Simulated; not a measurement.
Coulomb parameter of the 6d shell of the seaborgium ion Sg2+ in the model configuration [Rn] 5f14 6d1.5 7s1 7p1.5, as a second difference U = [E(n + 0.25) + E(n - 0.25) - 2 E(n)] / (0.25)^2 with all orbitals relaxed. "Bare": the charge of the atom changes with n. "Screened": the 7p shell takes up the change at fixed total charge, which measures U(6d,6d) + U(7p,7p) - 2 U(6d,7p). Calculated with a radial shooting solver on a logarithmic mesh with Libxc functionals: scalar-relativistic Kohn-Sham, BLYP, spin-unpolarised, spherical densities, finite nucleus; Fermi nuclear charge, rms radius 5.97 fm (estimated from 0.836 A^(1/3) + 0.57 fm).

| case | configuration | E - E(n) (eV) |
|---|---|---|
| start | [Rn] 5f14 6d1.5 7s1 7p1.5 | 0.000 |
| bare +0.25 | [Rn] 5f14 6d1.75 7s1 7p1.5 | -5.714 |
| bare -0.25 | [Rn] 5f14 6d1.25 7s1 7p1.5 | 6.347 |
| screened +0.25 | [Rn] 5f14 6d1.75 7s1 7p1.25 | -2.194 |
| screened -0.25 | [Rn] 5f14 6d1.25 7s1 7p1.75 | 2.288 |

U(bare) = 10.138 eV, U(screened by 7p) = 1.503 eV, against the Slater integral F0(6d,6d) = 12.505 eV with frozen orbitals.

Cost: 5 timed runs behind this took 0.18 to 0.19 s of wall time each (median 0.18 s), on one thread (processor not recorded).
